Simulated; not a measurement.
Z-matrix (Å, degrees):
```
C
Ga 1 1.946
H 1 1.091 2 109.3
H 1 1.089 2 111.6 3 -121.0
H 1 1.091 2 109.3 3 118.1
F 2 1.759 1 118.2 3 -58.5
S 2 2.191 1 131.0 3 121.5
H 7 1.344 2 93.2 1 0.0
```

Charge 0, multiplicity 1.

List the r2SCAN/def2-TZVPP orbital energies in eV (the Gaussian-basis code of the program). (Best estimate.)

The calculation gave: Occupied: -10122.72, -2409.32, -1244.86, -1101.31, -1101.20, -1101.18, -664.78, -273.38, -213.75, -157.82, -157.73, -157.64, -148.55, -101.51, -101.25, -101.18, -29.38, -21.22, -21.01, -21.00, -20.96, -20.82, -18.73, -18.24, -11.69, -10.76, -10.70, -10.37, -9.19, -9.16, -9.06, -7.59, -6.94. Lowest empty: -1.24, -0.92, -0.05, 1.02, 1.68, 2.88, 2.98, 3.79.
